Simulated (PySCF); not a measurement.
Choosing a molecule for a target property.

All species are isolated and taken at one optimised geometry, non-relativistic unless stated; the electronic structure was computed with PySCF and density fitting.

Dipoles, sizes and rotational constants follow the conformer. The torsions of the flexible species, by atom-mapped SMILES:
- `[CH2:1]=[CH:2][P:3]([CH3:4])[SiH:5]([CH3:6])[CH3:7]`: C1–C2–P3–C4 169°, C2–P3–Si5–C6 68°
- `[CH2:1]=[CH:2][PH:3][Si:4]([CH3:5])([CH3:6])[CH3:7]`: C1–C2–P3–Si4 108°, C2–P3–Si4–C5 74°
- `[CH3:1][C:2](=[O:3])[c:4]1[cH:5][n:6]([CH3:7])[n:8][c:9]1[F:10]`: C1–C2–C4–C5 180°
- `[CH:1]#[C:2][CH2:3][S@:4]([CH3:5])=[O:6]`: C2–C3–S4–C5 -64°

The conformers of `FC(F)=C(F)[C@]1(F)CCOC1` and `C=CC[Si@H](O)N[SiH2][SiH3]` aren't listed.

Question: Wanted: dipole moment above 2 D (PBE0/pcSseg-1) and smallest rotational constant above 0.8 GHz (GFN2-xTB), at GFN2-xTB geometries. Which candidate meets both?
A. `CC(=O)c1cn(C)nc1F`
B. `C=CP[Si](C)(C)C`
C. `C=CP(C)[SiH](C)C`
D. `C#CC[S@](C)=O`

Answer: D. Computed values:
```
          species  dipole moment  smallest rotational constant
 C=CP(C)[SiH](C)C         0.92 D                     0.933 GHz
  C=CP[Si](C)(C)C         1.53 D                     1.027 GHz
CC(=O)c1cn(C)nc1F         3.16 D                     0.725 GHz
    C#CC[S@](C)=O         3.32 D                     1.591 GHz
```

Question: Wanted: HOMO–LUMO gap between 6.2 eV and 7.3 eV (PBE0/pcSseg-1) and HOMO energy below -7 eV (PBE0/pcSseg-1), at GFN2-xTB geometries. Which candidate meets both?
A. `C=CP(C)[SiH](C)C`
B. `C=CP[Si](C)(C)C`
C. `C=CC[Si@H](O)N[SiH2][SiH3]`
D. `FC(F)=C(F)[C@]1(F)CCOC1`

Answer: C. Computed values:
```
                   species  HOMO–LUMO gap  HOMO energy
          C=CP(C)[SiH](C)C        6.10 eV     -6.33 eV
           C=CP[Si](C)(C)C        6.33 eV     -6.44 eV
C=CC[Si@H](O)N[SiH2][SiH3]        6.82 eV     -7.16 eV
   FC(F)=C(F)[C@]1(F)CCOC1        7.76 eV     -7.40 eV
```

Time and hardware: 6 timed runs behind this (PBE0/pcSseg-1 NMR shielding; inputs of 12 to 21 atoms) took 12 to 71 s of wall time each (median 46 s), on one thread of various AMD EPYC and Arm Neoverse processors (where recorded). Some hosts were shared, so the times are rough.
